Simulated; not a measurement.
Lr+, configuration [Rn] 5f14 7s2.

Calculated with a radial shooting solver on a logarithmic mesh with Libxc functionals: non-relativistic Kohn-Sham, exchange-only B88, spin-polarised, spherical densities, point nucleus; relativity is left out, which matters for an element this heavy.

Energy parts (eV):
total: -913162.08
kinetic: 913162.08
electron-nucleus: -2166759.76
Hartree: 354585.79
exchange: -14150.18

Orbitals (lengths in bohr, moments of r in powers of bohr; <r^-3> diverges for s and p1/2; r(max) is where P^2 peaks):
orbital,occ.,eigenvalue (eV),r(max),<r^-3>
1s,2,-127024.7,0.009745,-
2s,2,-22540.76,0.05256,-
2p,6,-21893.03,0.04061,40050
3s,2,-5891.937,0.1410,-
3p,6,-5566.718,0.1318,9290
3d,10,-4958.596,0.1022,1712
4s,2,-1573.814,0.3032,-
4p,6,-1417.520,0.2989,2536
4d,10,-1124.348,0.2850,436.0
4f,14,-713.1790,0.2365,119.5
5s,2,-350.6716,0.6051,-
5p,6,-285.7682,0.6181,661.8
5d,10,-169.7705,0.6484,97.94
5f,14,-30.2073,0.7355,16.29
6s,2,-52.2600,1.299,-
6p,6,-34.3458,1.418,94.56
7s,2,-8.9472,3.376,-

The highest occupied level is 7s at -8.947 eV. Summed over all electrons, <r^2> = 82.15 bohr^2, which gives a Langevin (diamagnetic) susceptibility term of -65.1 x 10^-6 cm^3/mol. The density falls to 0.001 e/bohr^3 at r = 5.03 bohr. Virial ratio -V/T = 2.00000. The electron density at the nucleus is 7.918e+05 e/bohr^3.

The calculation behind this took 0.4 s (wall time) on one thread (processor not recorded).
